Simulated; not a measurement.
Program: an electronic-structure code.

input.yaml

```yaml
crystal:
  periodic: [false, false, false]
  atoms:
    - { symbol: Al, position_ang: [-0.075993, -0.028318, -0.021877] }
    - { symbol: O, position_ang: [-0.102766, -0.12197, 1.636691] }
    - { symbol: H, position_ang: [-0.768615, -0.176261, 2.297417] }
    - { symbol: F, position_ang: [1.37056, 0.047228, -0.785346] }
    - { symbol: Cl, position_ang: [-1.800386, -0.002079, -1.189785] }
basis:
  gaussian: { orbitals: def2-SVP }
hamiltonian:
  xc: hf
md:
  timestep: 10.0
  n_steps: 25
  ensemble: nve
  temperature: 700.0
  initial_velocities: maxwell_boltzmann
  seed: 219858
  masses: [{ species: H, mass: 10.0 }]
```

Command:

```bash
$ dft run input.yaml --threads 1 --pin off --max-ram 2048MiB --backend cpu --events-out ev --progress --plain --runs-dir out
```

Problem. What happens when this is run, and what is wrong with the input?

Solution. The time step is many times too long. The program accepted the input, but its numbers aren't properties of this system. The run went to its last step.

```
md step     0: t =     0.00 fs  T =   700.0 K  F+E_penalty+E_count = -23841.25725724 eV  E_kin = 0.271446 eV  conserved = -23840.98581124 eV  (35 SCF iters)
md step     1: t =    10.00 fs  T =   903.7 K  F+E_penalty+E_count = -23840.74851766 eV  E_kin = 0.350429 eV  conserved = -23840.39808856 eV  (34 SCF iters)
md step     2: t =    20.00 fs  T = 5227256.4 K  F+E_penalty+E_count = -23798.41895768 eV  E_kin = 2027.025479 eV  conserved = -21771.39347855 eV  (36 SCF iters)
md step     3: t =    30.00 fs  T = 21449036.5 K  F+E_penalty+E_count = -23824.40924470 eV  E_kin = 8317.507286 eV  conserved = -15506.90195867 eV  (192 SCF iters)
md step     4: t =    40.00 fs  T = 21448404.1 K  F+E_penalty+E_count = -23824.20400066 eV  E_kin = 8317.262064 eV  conserved = -15506.94193714 eV  (215 SCF iters)
md step     5: t =    50.00 fs  T = 21448464.9 K  F+E_penalty+E_count = -23824.24317014 eV  E_kin = 8317.285655 eV  conserved = -15506.95751498 eV  (465 SCF iters)
md step     6: t =    60.00 fs  T = 21448529.7 K  F+E_penalty+E_count = -23824.26817565 eV  E_kin = 8317.310788 eV  conserved = -15506.95738783 eV  (235 SCF iters)
md step     7: t =    70.00 fs  T = 21448240.4 K  F+E_penalty+E_count = -23824.14600459 eV  E_kin = 8317.198577 eV  conserved = -15506.94742796 eV  (225 SCF iters)
md step     8: t =    80.00 fs  T = 21448525.2 K  F+E_penalty+E_count = -23824.06064531 eV  E_kin = 8317.309014 eV  conserved = -15506.75163115 eV  (175 SCF iters)
md step     9: t =    90.00 fs  T = 21448805.4 K  F+E_penalty+E_count = -23823.78714807 eV  E_kin = 8317.417706 eV  conserved = -15506.36944158 eV  (237 SCF iters)
md step    10: t =   100.00 fs  T = 21448774.2 K  F+E_penalty+E_count = -23823.79158578 eV  E_kin = 8317.405593 eV  conserved = -15506.38599291 eV  (197 SCF iters)
md step    11: t =   110.00 fs  T = 21448318.7 K  F+E_penalty+E_count = -23823.64258806 eV  E_kin = 8317.228973 eV  conserved = -15506.41361505 eV  (241 SCF iters)
md step    12: t =   120.00 fs  T = 21448896.3 K  F+E_penalty+E_count = -23823.88095817 eV  E_kin = 8317.452949 eV  conserved = -15506.42800957 eV  (179 SCF iters)
md step    13: t =   130.00 fs  T = 21448676.9 K  F+E_penalty+E_count = -23823.69156179 eV  E_kin = 8317.367852 eV  conserved = -15506.32370966 eV  (175 SCF iters)
md step    14: t =   140.00 fs  T = 21448106.1 K  F+E_penalty+E_count = -23823.50086956 eV  E_kin = 8317.146521 eV  conserved = -15506.35434841 eV  (175 SCF iters)
md step    15: t =   150.00 fs  T = 21449246.6 K  F+E_penalty+E_count = -23823.10368284 eV  E_kin = 8317.588761 eV  conserved = -15505.51492194 eV  (189 SCF iters)
md step    16: t =   160.00 fs  T = 21448962.5 K  F+E_penalty+E_count = -23823.11246401 eV  E_kin = 8317.478603 eV  conserved = -15505.63386071 eV  (180 SCF iters)
md step    17: t =   170.00 fs  T = 21449614.2 K  F+E_penalty+E_count = -23823.91467169 eV  E_kin = 8317.731334 eV  conserved = -15506.18333742 eV  (182 SCF iters)
md step    18: t =   180.00 fs  T = 21453804.8 K  F+E_penalty+E_count = -23821.77529140 eV  E_kin = 8319.356344 eV  conserved = -15502.41894708 eV  (175 SCF iters)
md step    19: t =   190.00 fs  T = 21474356.7 K  F+E_penalty+E_count = -23819.49085560 eV  E_kin = 8327.325983 eV  conserved = -15492.16487274 eV  (165 SCF iters)
md step    20: t =   200.00 fs  T = 21468676.8 K  F+E_penalty+E_count = -23817.33666996 eV  E_kin = 8325.123432 eV  conserved = -15492.21323791 eV  (139 SCF iters)
md step    21: t =   210.00 fs  T = 21468657.1 K  F+E_penalty+E_count = -23817.37457308 eV  E_kin = 8325.115795 eV  conserved = -15492.25877849 eV  (402 SCF iters)
md step    22: t =   220.00 fs  T = 21466215.1 K  F+E_penalty+E_count = -23816.35917775 eV  E_kin = 8324.168808 eV  conserved = -15492.19037021 eV  (342 SCF iters)
md step    23: t =   230.00 fs  T = 21464258.8 K  F+E_penalty+E_count = -23815.59699914 eV  E_kin = 8323.410213 eV  conserved = -15492.18678636 eV  (367 SCF iters)
md step    24: t =   240.00 fs  T = 21463189.2 K  F+E_penalty+E_count = -23815.18666734 eV  E_kin = 8322.995421 eV  conserved = -15492.19124669 eV  (376 SCF iters)
md step    25: t =   250.00 fs  T = 21462846.3 K  F+E_penalty+E_count = -23815.05527650 eV  E_kin = 8322.862466 eV  conserved = -15492.19281090 eV  (433 SCF iters)
Total energy: -23815.05527650 eV, -875.1871389872 hartree
Atom 0 at    -2.765991    -0.239207     3.176147 Å, force     0.461230     0.112666    -2.147634 eV/Å
Atom 1 at   332.114086    49.385102  -305.299676 Å, force    -0.000000    -0.000000     0.000000 eV/Å
Atom 2 at  -531.920101   -78.574161   480.582621 Å, force     0.000011     0.000002    -0.000010 eV/Å
Atom 3 at     5.597565     0.054090    -0.830767 Å, force     0.010670    -0.000317     0.008674 eV/Å
Atom 4 at    -2.120516    -0.073303     0.006216 Å, force    -0.471911    -0.112350     2.138970 eV/Å
Dipole moment:  -135.477743   -19.840181   122.764682 e Å
```

Cost: the run behind this (5 atoms in its input) took 50 s of wall time on one thread of Arm Neoverse V2, with a peak memory of 0.13 GiB. The host was shared with other jobs. The program was a development build.
